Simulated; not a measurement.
Reaction (hydrogenolysis of the Si–F bond): `C#CC[SiH2]F` + H₂ → `C#CC[SiH3]` + H–F

Isolated molecules relaxed with PBE0-D4/def2-TZVP; ΔE leaves out vibrations. CCSD(T)/CBS adds triple-zeta CCSD(T) − MP2 to the extrapolated MP2 energy (def2 sets, frozen cores). This one scheme is used for every species. Each species was taken in one conformer, which may not be the lowest.

| species | CCSD(T)/CBS(def2) energy (Eh) |
| --- | --- |
| `C#CC[SiH2]F` | -506.03864 |
| H₂ | -1.17544 |
| `C#CC[SiH3]` | -406.77430 |
| H–F | -100.39570 |

Problem. Work out ΔE.

Solution. ΔE = (-406.77430) + (-100.39570) − (-506.03864) − (-1.17544) = 0.04408 Eh = +27.7 kcal/mol.

Largest T1 diagnostic among the species: 0.012.

From r2SCAN to r2SCAN0 (25 % exact exchange), in def2-TZVPP and without D4, ΔE moves by −1.0 kcal/mol. Leaving LDA and LC-ωPBE aside and taking each functional with its dispersion term where it has one, the values, not all of them listed here, spread over 3.6 kcal/mol, from HSE06-D4 to r2SCAN-D4.

Wall-clock times of runs on species here: PBE0-D4/def2-TZVP vibrational analysis (4 runs), 0.15 s to 1.9 min each. They ran on 2 to 4 threads of AMD EPYC 9R14 (where recorded). Some shared hosts; development build.
